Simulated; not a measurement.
Results of a calculation; reference values are marked as such.
Species: Pb4+. Configuration: [Xe] 4f14 5d10.

Code: a radial shooting solver on a logarithmic mesh with Libxc functionals. Model: Dirac Kohn-Sham, PBE, spin-unpolarised, spherical densities, point nucleus.

Energy parts (hartree):
| part | energy |
|---|---|
| total | -20925.0582 |
| kinetic | 24367.0480 |
| electron-nucleus | -52855.0147 |
| Hartree | 7951.9948 |
| exchange-correlation | -389.0863 |

Orbitals (lengths in bohr, moments of r in powers of bohr; <r^-3> diverges for s and p1/2; r(max) is where P^2 peaks; r(90%) holds 90 % of the orbital's charge):
orbital  occ.  eigenvalue (hartree)  r(90%)    r(max)       <r^4>  <r^-3>
1s1/2       2             -3234.804  0.0294  0.009835   3.532e-07       -
2s1/2       2             -579.3110   0.105   0.05736  0.00005064       -
2p1/2       2             -556.3079  0.0918   0.04198  0.00002987       -
2p3/2       4             -475.8270   0.104   0.04970  0.00004820   23390
3s1/2       2             -140.2038   0.256    0.1614    0.001829       -
3p1/2       2             -129.8413   0.248    0.1504    0.001585       -
3p3/2       4             -111.8842   0.270    0.1660    0.002253    5523
3d3/2       4             -94.88784   0.244    0.1289    0.001477   969.2
3d5/2       6             -91.06767   0.251    0.1331    0.001640   791.2
4s1/2       2             -32.92006   0.551    0.3627     0.04005       -
4p1/2       2             -28.43758   0.559    0.3603     0.04227       -
4p3/2       4             -24.04179   0.608    0.3919     0.05917    1358
4d3/2       4             -16.75093   0.632    0.3832     0.06832   216.3
4d5/2       6             -15.93065   0.648    0.3928     0.07549   172.4
5s1/2       2              -6.79929    1.22    0.7899      0.9587       -
4f5/2       6              -6.49391   0.716    0.3477      0.1158   37.89
4f7/2       8              -6.30895   0.725    0.3521      0.1224   35.90
5p1/2       2              -5.27059    1.31    0.8283       1.294       -
5p3/2       4              -4.44730    1.44    0.9053       1.890   250.6
5d3/2       4              -2.32484    1.85     1.050       5.012   27.05
5d5/2       6              -2.22472    1.91     1.081       5.678   21.10

The highest occupied level is 5d5/2 at -60.538 eV. Summed over all electrons, <r^2> = 34.00 bohr^2, which gives a Langevin (diamagnetic) susceptibility term of -26.9 x 10^-6 cm^3/mol. The density falls to 0.001 e/bohr^3 at r = 3.01 bohr. For comparison, the ionisation energy in NIST's Atomic Spectra Database is 68.8 eV (semi-empirical). In exact Kohn-Sham theory the highest level is minus the ionisation energy, but local and semilocal functionals leave it too shallow, through self-interaction and a potential that decays too fast; potentials with the right tail come closer.

The run behind this took 0.2 s (wall time) on one thread (processor not recorded).
